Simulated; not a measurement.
Question: Db IV, 102 electrons, occupied as [Rn] 5f14 6d2. Method: scalar-relativistic Kohn-Sham, r2SCAN, spin-polarised, spherical densities, finite nucleus; open shells are filled with parallel spins first (spin-orbit coupling, left out, can overturn this in heavy ions); meta-GGA in the generalised Kohn-Sham scheme; Fermi nuclear charge, rms radius 5.96 fm (estimated from 0.836 A^(1/3) + 0.57 fm); computed with a radial shooting solver on a logarithmic mesh with Libxc functionals. Some entries of the table are withheld. Estimate them.

orbital  occ.  eigenvalue (eV)  r(max) (bohr)
1s down     1        -161822.5       0.006211
1s up       1        -161822.5       0.006211
2s up       1        -32000.84        0.03878
2s down     1        -32000.77        0.03878
2p up       3        -25082.97        0.03476
2p down     3        -25082.91        0.03476
3s down     1        -8449.270         0.1111
3s up       1        -8449.266         0.1111
3p down     3        -6578.639         0.1175
3p up       3        -6578.636         0.1175
3d up       5        -5278.477        0.09694
3d down     5        -5278.448        0.09694
4s up       1        -2345.985         0.2463
4s down     1        -2345.951         0.2463
4p up       3        -1737.374         0.2700
4p down     3        -1737.351         0.2700
4d up       5        -1239.453         0.2725
4d down     5        -1239.418         0.2725
4f up       7        -753.3189         0.2319
4f down     7        -753.2849         0.2319
5s up       1        -583.9409         0.4975
5s down     1        -583.8214         0.4975
5p up       3        -387.1592         0.5610
5p down     3        -387.0755         0.5610
5d up       5        -211.8947         0.6208
5d down     5        -211.8408         0.6209
6s up       1        -112.7165          1.026
6s down     1        -112.2290          1.024
6p up       3         -65.3326          1.251
6p down     3         -64.0489          1.243
5f up       7         -51.1832         0.7204
5f down     7         -50.9018         0.7200
7s up       0              (1)            (2)
6d up       2         -27.9329          1.713
7s down     0              (3)            (4)
6d down     0         -25.6645          1.684
7p up       0         -19.0478          3.136

Answer: 
(1) 7s up eigenvalue (eV): -28.5912
(2) 7s up r(max) (bohr): 2.401
(3) 7s down eigenvalue (eV): -26.1209
(4) 7s down r(max) (bohr): 2.413

The run behind this took 0.39 s (wall time) on one thread (processor not recorded).
